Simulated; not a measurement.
Question: Isoelectronic series with 56 electrons, each ion in its NIST ground configuration. All-electron calculation, Dirac Kohn-Sham, PBE, spin-unpolarised, spherical densities, finite nucleus; open shells fill j = l - 1/2 first; Fermi nuclear charge, rms radius of each element as measured or else 0.836 A^(1/3) + 0.57 fm. Program: a radial shooting solver on a logarithmic mesh with Libxc functionals. Total energies (hartree) and mean radii <r> (bohr) (* marks an orbital that is empty in some or all of the ions):

| ion | configuration | E (hartree) | 5p3/2* | 5p1/2* |
|---|---|---|---|---|
| Ba | [Xe] 6s2 | -8138.9916 | 1.948 | 1.863 |
| Pr3+ | [Xe] 4f2 | -9240.7665 | 1.702 | 1.629 |
| Sm6+ | [Kr] 4d10 4f4 5s2 5p4 | -10425.1304 | 1.476 | 1.415 |
| Er12+ | [Kr] 4d10 4f8 5s2 | -13054.0582 | 1.184 | 1.133 |
| Lu15+ | [Kr] 4d10 4f10 | -14501.3578 | 1.079 | 1.030 |
| W18+ | [Kr] 4d10 4f10 | -16042.0538 | 0.9783 | 0.9319 |
| Ir21+ | [Kr] 4d10 4f10 | -17676.8206 | 0.8960 | 0.8508 |
| Hg24+ | [Kr] 4d10 4f10 | -19408.6702 | 0.8270 | 0.7827 |
| Bi27+ | [Kr] 4d10 4f10 | -21241.0598 | 0.7683 | 0.7243 |
| Rn30+ | [Kr] 4d10 4f10 | -23177.5909 | 0.7177 | 0.6737 |
| Ac33+ | [Kr] 4d10 4f10 | -25223.4311 | 0.6734 | 0.6291 |
| U36+ | [Kr] 4d10 4f10 | -27382.3827 | 0.6344 | 0.5896 |
| Am39+ | [Kr] 4d10 4f10 | -29661.4443 | 0.5996 | 0.5542 |
| Cf42+ | [Kr] 4d10 4f10 | -32067.6419 | 0.5684 | 0.5222 |
| Md45+ | [Kr] 4d10 4f10 | -34607.1934 | 0.5403 | 0.4931 |

Estimate the row of Tb9+ ([Kr] 4d10 4f6 5s2 5p2).

Answer: E (hartree) -11695.6318; 5p3/2* 1.313; 5p1/2* 1.258.

Run times: 16 timed runs behind this took 0.17 to 0.21 s of wall time each (median 0.18 s), on one thread (processor not recorded).
